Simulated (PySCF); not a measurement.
PySCF input for BBr₂, SMILES Br[B]Br (connectivity only; charge and spin as stated), charge +1, multiplicity 1, PBE/def2-TZVPD. Geometry: B3LYP-D3(BJ)/def2-TZVP. The spin state was assumed, not searched. The isomer is the one that the SMILES or the coordinates give; other isomers of the formula were not compared.

```python
import numpy as np
from pyscf import gto, scf, dft, lo
from pyscf.data import radii
from pyscf.prop.polarizability import rks as pol

mol = gto.M(
    atom='''
    Br    0.00000000    0.00000000    1.76654859
    B     0.00000000    0.00000000    0.00000000
    Br    0.00000000    0.00000000   -1.76654859
    ''',
    basis='def2-TZVPD',
    charge=1,
    spin=0,
    symmetry=True,
    symmetry_subgroup='D2h',
    max_memory=1600,
    verbose=4,
)
mf = dft.RKS(mol, xc='pbe').density_fit(auxbasis='def2-universal-jkfit')
mf.grids.level = 3
mf.conv_tol = 1e-10
mf.max_cycle = 100
mf.kernel()
mf.analyze()

# [left out here: the lines that compute and print the populations, bond orders and multipoles]
```

It prints:

```
[...]
MO #38 (B2u #5), energy= -0.330508007919439 occ= 0
MO #39 (B3u #5), energy= -0.330508007919432 occ= 0
MO #40 (Ag #11), energy= -0.263701117841071 occ= 0
MO #41 (Ag #12), energy= -0.17015165721914 occ= 0
MO #42 (B1u #10), energy= -0.134292160120003 occ= 0
MO #43 (B1u #11), energy= -0.124003909919784 occ= 0
MO #44 (B2u #6), energy= -0.109679548829943 occ= 0
MO #45 (B3u #6), energy= -0.109679548829944 occ= 0
MO #46 (Ag #13), energy= -0.107760324813228 occ= 0
MO #47 (B1g #2), energy= -0.107760162570457 occ= 0
MO #48 (Ag #14), energy= -0.089875336790481 occ= 0
MO #49 (B2g #5), energy= -0.0812632848175232 occ= 0
MO #50 (B3g #5), energy= -0.0812632848175245 occ= 0
MO #51 (Au #2), energy= -0.0502575363853275 occ= 0
MO #52 (B1u #12), energy= -0.0502574076438478 occ= 0
MO #53 (Ag #15), energy= -0.0187009159755309 occ= 0
MO #54 (B1u #13), energy= -0.0136423312479614 occ= 0
MO #55 (B2g #6), energy= -0.0106062033381544 occ= 0
MO #56 (B3g #6), energy= -0.0106062033381518 occ= 0
MO #57 (B2u #7), energy= 0.00470872317280913 occ= 0
MO #58 (B3u #7), energy= 0.00470872317281668 occ= 0
MO #59 (Ag #16), energy= 0.0296827953479948 occ= 0
MO #60 (B2u #8), energy= 0.0434722121965092 occ= 0
MO #61 (B3u #8), energy= 0.0434722121966775 occ= 0
MO #62 (B2g #7), energy= 0.0571300263381267 occ= 0
MO #63 (B3g #7), energy= 0.0571300263380397 occ= 0
MO #64 (Ag #17), energy= 0.0667940586437759 occ= 0
MO #65 (B1g #3), energy= 0.0667954949602043 occ= 0
MO #66 (Ag #18), energy= 0.0838337435867853 occ= 0
MO #67 (B1u #14), energy= 0.0908289515909368 occ= 0
MO #68 (B1u #15), energy= 0.149782377615244 occ= 0
MO #69 (Ag #19), energy= 0.179804758255392 occ= 0
MO #70 (B1g #4), energy= 0.179804799622147 occ= 0
MO #71 (Ag #20), energy= 0.192082582628669 occ= 0
MO #72 (B2g #8), energy= 0.204160303606751 occ= 0
MO #73 (B3g #8), energy= 0.204160303606757 occ= 0
MO #74 (Au #3), energy= 0.223110513791201 occ= 0
MO #75 (B1u #16), energy= 0.223110749245237 occ= 0
MO #76 (B2u #9), energy= 0.277822388954488 occ= 0
MO #77 (B3u #9), energy= 0.277822388954503 occ= 0
MO #78 (B1u #17), energy= 0.304306887926315 occ= 0
MO #79 (Ag #21), energy= 0.307242260797912 occ= 0
MO #80 (B2u #10), energy= 0.321485752668928 occ= 0
MO #81 (B3u #10), energy= 0.321485752669277 occ= 0
MO #82 (Ag #22), energy= 0.352923003057489 occ= 0
MO #83 (B1g #5), energy= 0.352923730631367 occ= 0
MO #84 (B2g #9), energy= 0.380442484196442 occ= 0
MO #85 (B3g #9), energy= 0.380442484196227 occ= 0
MO #86 (Ag #23), energy= 0.429839384829831 occ= 0
MO #87 (B1u #18), energy= 0.467367538063709 occ= 0
MO #88 (B2g #10), energy= 0.611555684482922 occ= 0
MO #89 (B3g #10), energy= 0.611555684482983 occ= 0
MO #90 (B2u #11), energy= 0.681119865881253 occ= 0
MO #91 (B3u #11), energy= 0.681119865881293 occ= 0
MO #92 (Ag #24), energy= 0.693688196487699 occ= 0
MO #93 (B1u #19), energy= 0.756266966983939 occ= 0
MO #94 (Ag #25), energy= 0.907978082067496 occ= 0
MO #95 (B1u #20), energy= 1.01293948313499 occ= 0
MO #96 (Au #4), energy= 1.01293976140238 occ= 0
MO #97 (B1u #21), energy= 1.07387104426451 occ= 0
MO #98 (B2u #12), energy= 1.08597145637124 occ= 0
MO #99 (B3u #12), energy= 1.08597145637129 occ= 0
MO #100 (Ag #26), energy= 1.14662584026265 occ= 0
MO #101 (B2u #13), energy= 1.15088317161992 occ= 0
MO #102 (B3u #13), energy= 1.15088317161992 occ= 0
MO #103 (B2g #11), energy= 1.17304115829806 occ= 0
MO #104 (B3g #11), energy= 1.17304115829803 occ= 0
MO #105 (Ag #27), energy= 1.17369277421724 occ= 0
MO #106 (B2g #12), energy= 1.18980409051942 occ= 0
MO #107 (B3g #12), energy= 1.18980409051942 occ= 0
MO #108 (Au #5), energy= 1.20122453543909 occ= 0
MO #109 (B1u #22), energy= 1.20122478464963 occ= 0
MO #110 (Ag #28), energy= 1.20658647558615 occ= 0
MO #111 (B1g #6), energy= 1.20658807292739 occ= 0
MO #112 (B1u #23), energy= 1.23690428375565 occ= 0
MO #113 (B1g #7), energy= 1.31342838924979 occ= 0
MO #114 (Ag #29), energy= 1.31342958132383 occ= 0
MO #115 (B2u #14), energy= 1.41660202263321 occ= 0
MO #116 (B3u #14), energy= 1.41660202263327 occ= 0
MO #117 (B2u #15), energy= 1.42968258207733 occ= 0
MO #118 (B3u #15), energy= 1.42968258207733 occ= 0
MO #119 (B2g #13), energy= 1.51001224976249 occ= 0
MO #120 (B3g #13), energy= 1.51001224976248 occ= 0
MO #121 (B2u #16), energy= 1.52173432106449 occ= 0
MO #122 (B3u #16), energy= 1.52173432106456 occ= 0
MO #123 (B1u #24), energy= 1.55296929758517 occ= 0
MO #124 (Ag #30), energy= 1.56347984006451 occ= 0
MO #125 (B1g #8), energy= 1.56348017941264 occ= 0
MO #126 (B2g #14), energy= 1.63945287041275 occ= 0
MO #127 (B3g #14), energy= 1.63945287041275 occ= 0
MO #128 (Ag #31), energy= 1.71965511284329 occ= 0
MO #129 (B1u #25), energy= 1.82875048346826 occ= 0
MO #130 (Au #6), energy= 1.82875061117046 occ= 0
MO #131 (B2g #15), energy= 1.99600166920525 occ= 0
MO #132 (B3g #15), energy= 1.99600166920524 occ= 0
MO #133 (B1u #26), energy= 2.05019714063662 occ= 0
MO #134 (Ag #32), energy= 2.11931138583292 occ= 0
MO #135 (B2u #17), energy= 2.59964633340785 occ= 0
MO #136 (B3u #17), energy= 2.59964633340788 occ= 0
MO #137 (B1u #27), energy= 2.65012877915199 occ= 0
MO #138 (Ag #33), energy= 2.8315236866357 occ= 0
MO #139 (B1u #28), energy= 3.75784083338785 occ= 0
MO #140 (Au #7), energy= 3.7578621634572 occ= 0
MO #141 (Ag #34), energy= 3.78516464552714 occ= 0
MO #142 (B1g #9), energy= 3.78518617825282 occ= 0
MO #143 (B2g #16), energy= 3.84993960298743 occ= 0
MO #144 (B3g #16), energy= 3.84993960298731 occ= 0
MO #145 (B1u #29), energy= 3.92479448645743 occ= 0
MO #146 (B2u #18), energy= 3.97063932614733 occ= 0
MO #147 (B3u #18), energy= 3.97063932614744 occ= 0
MO #148 (Ag #35), energy= 4.30464360463034 occ= 0
MO #149 (Ag #36), energy= 7.37549894149994 occ= 0
MO #150 (B1u #30), energy= 7.51474471208534 occ= 0
MO #151 (Ag #37), energy= 13.7870705305106 occ= 0
 ** Mulliken pop on meta-lowdin orthogonal AOs  **
 ** Mulliken pop  **
pop of  0 Br 1s           1.99997
pop of  0 Br 2s           1.99922
pop of  0 Br 3s           1.99762
pop of  0 Br 4s           1.84736
pop of  0 Br 5s           0.00526
pop of  0 Br 6s           0.00192
pop of  0 Br 7s           0.00115
pop of  0 Br 2px          1.99998
pop of  0 Br 2py          1.99998
pop of  0 Br 2pz          1.99998
pop of  0 Br 3px          1.99972
pop of  0 Br 3py          1.99972
pop of  0 Br 3pz          1.99964
pop of  0 Br 4px          1.69683
pop of  0 Br 4py          1.69683
pop of  0 Br 4pz          1.26749
pop of  0 Br 5px          0.00671
pop of  0 Br 5py          0.00671
pop of  0 Br 5pz          0.01012
pop of  0 Br 6px          0.00031
pop of  0 Br 6py          0.00031
pop of  0 Br 6pz          0.00159
pop of  0 Br 7px          0.00006
pop of  0 Br 7py          0.00006
pop of  0 Br 7pz          0.00032
pop of  0 Br 3dxy         1.99990
pop of  0 Br 3dyz         1.99987
pop of  0 Br 3dz^2        1.99982
pop of  0 Br 3dxz         1.99987
pop of  0 Br 3dx2-y2      1.99990
pop of  0 Br 4dxy         0.00008
pop of  0 Br 4dyz         0.00374
pop of  0 Br 4dz^2        0.01068
pop of  0 Br 4dxz         0.00374
pop of  0 Br 4dx2-y2      0.00008
pop of  0 Br 5dxy         0.00001
pop of  0 Br 5dyz         0.00030
pop of  0 Br 5dz^2        0.00053
pop of  0 Br 5dxz         0.00030
pop of  0 Br 5dx2-y2      0.00001
pop of  0 Br 6dxy         0.00000
pop of  0 Br 6dyz         0.00017
pop of  0 Br 6dz^2        0.00076
pop of  0 Br 6dxz         0.00017
pop of  0 Br 6dx2-y2      0.00000
pop of  0 Br 7dxy         0.00000
pop of  0 Br 7dyz         0.00008
pop of  0 Br 7dz^2        0.00025
pop of  0 Br 7dxz         0.00008
pop of  0 Br 7dx2-y2      0.00000
pop of  0 Br 4f-3         0.00000
pop of  0 Br 4f-2         0.00000
pop of  0 Br 4f-1         0.00048
pop of  0 Br 4f+0         0.00121
pop of  0 Br 4f+1         0.00048
pop of  0 Br 4f+2         0.00000
pop of  0 Br 4f+3         0.00000
pop of  1 B 1s            1.99960
pop of  1 B 2s            0.84184
pop of  1 B 3s            0.01277
pop of  1 B 4s            0.00004
pop of  1 B 5s            0.00034
pop of  1 B 6s            0.00066
pop of  1 B 2px           0.56655
pop of  1 B 2py           0.56655
pop of  1 B 2pz           0.82659
pop of  1 B 3px           0.00615
pop of  1 B 3py           0.00615
pop of  1 B 3pz           0.01459
pop of  1 B 4px           0.00109
pop of  1 B 4py           0.00109
pop of  1 B 4pz           0.00004
pop of  1 B 3dxy          0.00000
pop of  1 B 3dyz          0.00362
pop of  1 B 3dz^2         0.00638
pop of  1 B 3dxz          0.00362
pop of  1 B 3dx2-y2       0.00000
pop of  1 B 4dxy          0.00000
pop of  1 B 4dyz          0.00053
pop of  1 B 4dz^2         0.00022
pop of  1 B 4dxz          0.00053
pop of  1 B 4dx2-y2       0.00000
pop of  1 B 5dxy          0.00000
pop of  1 B 5dyz          0.00264
pop of  1 B 5dz^2         0.00089
pop of  1 B 5dxz          0.00264
pop of  1 B 5dx2-y2       0.00000
pop of  1 B 4f-3          0.00000
pop of  1 B 4f-2          0.00000
pop of  1 B 4f-1          0.00293
pop of  1 B 4f+0          0.00621
pop of  1 B 4f+1          0.00293
pop of  1 B 4f+2          0.00000
pop of  1 B 4f+3          0.00000
pop of  2 Br 1s           1.99997
pop of  2 Br 2s           1.99922
pop of  2 Br 3s           1.99762
pop of  2 Br 4s           1.84736
pop of  2 Br 5s           0.00526
pop of  2 Br 6s           0.00192
pop of  2 Br 7s           0.00115
pop of  2 Br 2px          1.99998
pop of  2 Br 2py          1.99998
pop of  2 Br 2pz          1.99998
pop of  2 Br 3px          1.99972
pop of  2 Br 3py          1.99972
pop of  2 Br 3pz          1.99964
pop of  2 Br 4px          1.69683
pop of  2 Br 4py          1.69683
pop of  2 Br 4pz          1.26749
pop of  2 Br 5px          0.00671
pop of  2 Br 5py          0.00671
pop of  2 Br 5pz          0.01012
pop of  2 Br 6px          0.00031
pop of  2 Br 6py          0.00031
pop of  2 Br 6pz          0.00159
pop of  2 Br 7px          0.00006
pop of  2 Br 7py          0.00006
pop of  2 Br 7pz          0.00032
pop of  2 Br 3dxy         1.99990
pop of  2 Br 3dyz         1.99987
pop of  2 Br 3dz^2        1.99982
pop of  2 Br 3dxz         1.99987
pop of  2 Br 3dx2-y2      1.99990
pop of  2 Br 4dxy         0.00008
pop of  2 Br 4dyz         0.00374
pop of  2 Br 4dz^2        0.01068
pop of  2 Br 4dxz         0.00374
pop of  2 Br 4dx2-y2      0.00008
pop of  2 Br 5dxy         0.00001
pop of  2 Br 5dyz         0.00030
pop of  2 Br 5dz^2        0.00053
pop of  2 Br 5dxz         0.00030
pop of  2 Br 5dx2-y2      0.00001
pop of  2 Br 6dxy         0.00000
pop of  2 Br 6dyz         0.00017
pop of  2 Br 6dz^2        0.00076
pop of  2 Br 6dxz         0.00017
pop of  2 Br 6dx2-y2      0.00000
pop of  2 Br 7dxy         0.00000
pop of  2 Br 7dyz         0.00008
pop of  2 Br 7dz^2        0.00025
pop of  2 Br 7dxz         0.00008
pop of  2 Br 7dx2-y2      0.00000
pop of  2 Br 4f-3         0.00000
pop of  2 Br 4f-2         0.00000
pop of  2 Br 4f-1         0.00048
pop of  2 Br 4f+0         0.00121
pop of  2 Br 4f+1         0.00048
pop of  2 Br 4f+2         0.00000
pop of  2 Br 4f+3         0.00000
 [note: PySCF takes these on meta-Lowdin orbitals]
 ** Mulliken atomic charges  **
charge of    0Br =      0.43860
charge of    1B =      0.12279
charge of    2Br =      0.43860

WARN: System has nonzero charge 1; the dipole moment is origin-dependent.
Location of origin: [0. 0. 0.]

Dipole moment(X, Y, Z, Debye):  0.00000,  0.00000,  0.00000
Mulliken charges [0.1778 0.6444 0.1778] spin [0. 0. 0.]
lowdin charges [ 1.0991 -1.1981  1.0991] spin [0. 0. 0.]
meta_lowdin charges [0.4386 0.1228 0.4386] spin [0. 0. 0.]
IAO charges [0.4742 0.0516 0.4742] spin [0. 0. 0.]
bond order Br1-B2: Mayer 1.442, Wiberg (Lowdin) 2.898
bond order Br1-Br3: Mayer 0.114, Wiberg (Lowdin) 0.417
bond order B2-Br3: Mayer 1.442, Wiberg (Lowdin) 2.898
dipole / D [0. 0. 0.] traceless quadrupole (Buckingham) / D A [[-8.8988  0.      0.    ]
 [ 0.     -8.8988  0.    ]
 [ 0.      0.     17.7976]]
ESP charges [ 0.5529 -0.1059  0.5529]
Isotropic polarizability 49.6187529135
Polarizability anisotropy 45.1854924309
```

The run converged.
